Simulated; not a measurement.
Values are calculated unless marked as measured or tabulated.
Correlation energies from several functionals, in hartree. Species: Mo [Kr] 4d5 5s1; Ba [Xe] 6s2; Sb [Kr] 4d10 5s2 5p3. Level of theory: non-relativistic Kohn-Sham, exchange-only LDA, spin-polarised, spherical densities, point nucleus (a radial shooting solver on a logarithmic mesh with Libxc functionals). Every spin shell is full or empty, so the densities are truly spherical. Functionals are evaluated on that one density, not self-consistently.

| functional | Mo | Ba | Sb |
|---|---|---|---|
| PW92 | -3.8107 | -5.3535 | -4.8305 |
| VWN5 | -3.8283 | -5.3760 | -4.8520 |
| PZ | -3.8036 | -5.3546 | -4.8274 |
| PBE | -2.0764 | -3.0052 | -2.6985 |
| PBEsol | -2.3647 | -3.3996 | -3.0552 |
| P86 | -2.3579 | -3.4192 | -3.0616 |
| PW91 | -2.2504 | -3.2455 | -2.9155 |
| AM05 | -3.5382 | -4.9924 | -4.5022 |
| OP (B88) | -1.9269 | -2.7443 | -2.4732 |
| TPSS | -2.0725 | -3.0078 | -2.6986 |
| SCAN | -2.0843 | -3.0160 | -2.6993 |
| r2SCAN | -2.1020 | -3.0352 | -2.7161 |
| B95 | -2.5000 | -3.6849 | -3.2801 |
| Tao-Mo | -1.9932 | -2.9067 | -2.6053 |

Run times: 3 timed runs behind this took 0.31 to 0.38 s of wall time each, on one thread (processor not recorded).
